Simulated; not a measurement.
All-electron atom: Md0.3+ in [Xe] 4f14 5d10 5f13 6s(up 1, down 0.7) 6p6 7s2 (fractional occupations, a model configuration). All-electron calculation, scalar-relativistic Kohn-Sham, LDA (Slater exchange, Perdew-Wang correlation), spin-polarised, spherical densities, finite nucleus; open shells are filled with parallel spins first (spin-orbit coupling, left out, can overturn this in heavy ions); Fermi nuclear charge, rms radius 5.89 fm (estimated from 0.836 A^(1/3) + 0.57 fm). Program: a radial shooting solver on a logarithmic mesh with Libxc functionals.

Unscreened Slater integrals over Kohn-Sham orbitals (hartree). They are taken over the spin-up orbitals.

integral,value
"F0(7s,7s)",0.25410
"F0(7s,5f)",0.32458
"G3(7s,5f)",0.015967
"F0(7s,6p)",0.31445
"G1(7s,6p)",0.032063
"F0(5f,5f)",0.85400
"F2(5f,5f)",0.41829
"F4(5f,5f)",0.27193
"F6(5f,5f)",0.19934
"F0(5f,6p)",0.65516
"F2(5f,6p)",0.27918
"G2(5f,6p)",0.17800
"G4(5f,6p)",0.13101
"F0(6p,6p)",0.57311
"F2(6p,6p)",0.31137

Derived for the open shells (J is the average intra-shell exchange parameter used in DFT+U). 5f: F4/F2 = 0.650, F6/F2 = 0.477, J = (286 F2 + 195 F4 + 250 F6)/6435 = 0.03458 hartree.

Timing: the calculation behind this took 0.45 s (wall time) on one thread (processor not recorded).
